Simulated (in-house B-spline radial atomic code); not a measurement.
**Rn IV (Rn3+): [Xe] (4f5/2)6 (4f7/2)7 5d10 6s2 6p4 (with a hole in an inner shell)**

All numbers are computed (Dirac-Hartree-Fock, average of the jj configuration; Fermi nucleus of rms radius 5.6915 fm) with an all-electron radial atomic-structure program (B-spline basis), not measured.

Z_r = [3n² - l(l+1)]/(2<r>); Z_e = n√(-2ε); the last column is Slater's effective charge. Values are occupation-weighted means over j. An effective charge above Z reflects the relativistic contraction of the inner shells.

| shell | electrons | ε (eV) | <r> (bohr) | Z_r | Z_e | Slater |
| --- | --- | --- | --- | --- | --- | --- |
| 1s | 2 | -99136 | 0.01504 | 99.71 | 85.36 | 85.70 |
| 2s | 2 | -18257 | 0.0625 | 96.00 | 73.26 | 81.85 |
| 2p | 6 | -15700 | 0.05736 | 87.17 | 67.94 | 81.85 |
| 3s | 2 | -4600.2 | 0.1623 | 83.17 | 55.16 | 74.75 |
| 3p | 6 | -3855 | 0.1645 | 75.98 | 50.50 | 74.75 |
| 3d | 10 | -3044.7 | 0.1507 | 69.69 | 44.88 | 64.85 |
| 4s | 2 | -1180.3 | 0.3553 | 67.55 | 37.26 | 58.25 |
| 4p | 6 | -928.2 | 0.3775 | 60.93 | 33.04 | 58.25 |
| 4d | 10 | -622.1 | 0.3954 | 53.11 | 27.05 | 46.85 |
| 4f | 13 | -301.44 | 0.401 | 44.89 | 18.83 | 35.80 |
| 5s | 2 | -273.12 | 0.7657 | 48.98 | 22.40 | 29.20 |
| 5p | 6 | -194.46 | 0.8563 | 42.63 | 18.90 | 29.20 |
| 5d | 10 | -96.18 | 1.036 | 33.30 | 13.29 | 15.85 |
| 6s | 2 | -60.63 | 1.757 | 30.74 | 12.67 | 9.95 |
| 6p | 4 | -41.636 | 2.09 | 25.35 | 10.50 | 9.95 |

The least bound orbital is 6p3/2 at -39.77 eV, and it is also the most diffuse (<r> = 2.156 bohr). The part-filled 4f shell lies below the filled 6s shell in orbital energy.

For the 1s electron the small component carries 10.9 % of the norm, the zero-frequency Breit interaction raises the level by 404.3 eV, self-energy by 267.8 eV, and vacuum polarisation lowers it by 60.72 eV.

Timing: the calculation behind this took 1.6 s (wall time) on one thread (processor not recorded).
